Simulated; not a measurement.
Np40+, configuration [Kr] 4d10 4f7. Method: non-relativistic Kohn-Sham, LDA (Slater exchange, Perdew-Wang correlation), spin-unpolarised, spherical densities, point nucleus; relativity is left out, which matters for an element this heavy; computed with a radial shooting solver on a logarithmic mesh with Libxc functionals.

Unscreened Slater integrals over Kohn-Sham orbitals (eV). Empty in this configuration: 5s.

F0(4f,4f): 80.384
F2(4f,4f): 42.880
F4(4f,4f): 28.059
F6(4f,4f): 20.554
F0(4f,4d): 76.035
F2(4f,4d): 37.857
F4(4f,4d): 24.533
G1(4f,4d): 38.479
G3(4f,4d): 26.619
G5(4f,4d): 19.578
F0(4f,4p): 74.653
F2(4f,4p): 37.149
G2(4f,4p): 28.121
G4(4f,4p): 20.888
F0(4f,4s): 74.258
G3(4f,4s): 23.332
F0(4f,5s): 48.909
G3(4f,5s): 4.3604
F0(4d,4d): 73.563
F2(4d,4d): 37.680
F4(4d,4d): 25.626
F0(4d,4p): 72.327
F2(4d,4p): 37.178
G1(4d,4p): 45.335
G3(4d,4p): 29.250
F0(4d,4s): 71.939
G2(4d,4s): 34.573
F0(4d,5s): 48.202
G2(4d,5s): 4.8825
F0(4p,4p): 71.384
F2(4p,4p): 37.427
F0(4p,4s): 71.023
G1(4p,4s): 47.979
F0(4p,5s): 47.909
G1(4p,5s): 4.7888
F0(4s,4s): 70.712
F0(4s,5s): 47.803
G0(4s,5s): 3.5114
F0(5s,5s): 39.977

Derived for the open shells (J is the average intra-shell exchange parameter used in DFT+U). 4f: F4/F2 = 0.654, F6/F2 = 0.479, J = (286 F2 + 195 F4 + 250 F6)/6435 = 3.555 eV.

The run behind this took 0.08 s on one thread (processor not recorded).
